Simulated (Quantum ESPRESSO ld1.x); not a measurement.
Rn II, 85 electrons, occupied as [Hg] 6p5. Calculated with ld1.x of Quantum ESPRESSO 7.5: Dirac Kohn-Sham, relativistic LDA (MacDonald-Vosko exchange, VWN5 correlation), spin-unpolarised, spherical densities, point nucleus; open shells fill j = l - 1/2 first.

Unscreened Slater integrals over Kohn-Sham orbitals (cm^-1). Large and small components are both included. Empty in this configuration: 7s1/2.

| integral | value |
|---|---|
| F0(6p3/2,6p3/2) | 81045 |
| F2(6p3/2,6p3/2) | 43903 |
| F0(6p3/2,6p1/2) | 85817 |
| G2(6p3/2,6p1/2) | 44624 |
| F0(6p3/2,6s1/2) | 90831 |
| G1(6p3/2,6s1/2) | 53076 |
| F0(6p3/2,5d5/2) | 100350 |
| F2(6p3/2,5d5/2) | 30815 |
| G1(6p3/2,5d5/2) | 9882.7 |
| G3(6p3/2,5d5/2) | 8972.7 |
| F0(6p3/2,7s1/2) | 50217 |
| G1(6p3/2,7s1/2) | 6935.7 |
| F0(6p1/2,6p1/2) | 91891 |
| F0(6p1/2,6s1/2) | 98509 |
| G1(6p1/2,6s1/2) | 66189 |
| F0(6p1/2,5d5/2) | 111900 |
| G3(6p1/2,5d5/2) | 14055 |
| F0(6p1/2,7s1/2) | 51081 |
| G1(6p1/2,7s1/2) | 4400.7 |
| F0(6s1/2,6s1/2) | 107210 |
| F0(6s1/2,5d5/2) | 126700 |
| G2(6s1/2,5d5/2) | 24860 |
| F0(6s1/2,7s1/2) | 51994 |
| G0(6s1/2,7s1/2) | 2391.2 |
| F0(5d5/2,5d5/2) | 180970 |
| F2(5d5/2,5d5/2) | 95361 |
| F4(5d5/2,5d5/2) | 64293 |
| F0(5d5/2,7s1/2) | 54187 |
| G2(5d5/2,7s1/2) | 2214.8 |
| F0(7s1/2,7s1/2) | 41487 |

Timing: the run behind this took 0.81 s of wall time on one thread of Intel Xeon at 2.6 GHz. The host was shared with other jobs, which can slow a run.
